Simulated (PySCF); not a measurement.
NICS in one family of compounds.

NICS is the negative of the GIAO shielding at a point without a nucleus: at the ring centre (0) and 1 Å above and below it (1); zz is the component along the ring normal. Level: GIAO PBE0/pcSseg-1 (PySCF, non-relativistic, gas phase) on the GFN2-xTB geometries, one conformer each. Atom numbers follow the mapped SMILES.

Task: Order these rings by mean NICS(1)zz, lowest (most negative) first (ppm).
A. ring C5–C6–C7–S8–C9 in `[CH3:1][S:2](=[O:3])(=[O:4])[c:5]1[cH:6][cH:7][s:8][cH:9]1`
B. ring C5–C6–C7–S8–C9 in `[cH:1]1[cH:2][s:3][c:4](-[c:5]2[cH:6][cH:7][s:8][cH:9]2)[cH:10]1`
C. ring C3–C4–C5–S6–C7 in `[SiH3:1][S:2][c:3]1[cH:4][cH:5][s:6][cH:7]1`

Result: A (-26.7), C (-25.3), B (-23.6).

```
           SMILES                                               ring  NICS(0)  NICS(1)  NICS(1)zz  HOMA  rms pucker (Å)  ring atoms with four or more neighbours
CS(=O)(=O)c1ccsc1  5-membered ring with S; formal bonds all aromatic    -13.2    -11.6      -26.7  0.80            0.00                                        0
   [SiH3]Sc1ccsc1  5-membered ring with S; formal bonds all aromatic    -12.5    -11.0      -25.3  0.76            0.00                                        0
c1csc(-c2ccsc2)c1  5-membered ring with S; formal bonds all aromatic    -11.6    -10.4      -23.6  0.78            0.00                                        0
```

NICS(0) gives the same order. The isotropic NICS(1) gives the same order. HOMA uses Krygowski's 1993 parameters. NICS(1) and NICS(1)zz are means over the two faces.

Time and hardware: 3 timed runs behind this (PBE0/pcSseg-1 NMR shielding; inputs of 13 to 16 atoms) took 19 to 40 s of wall time each, on one thread (processor not recorded).
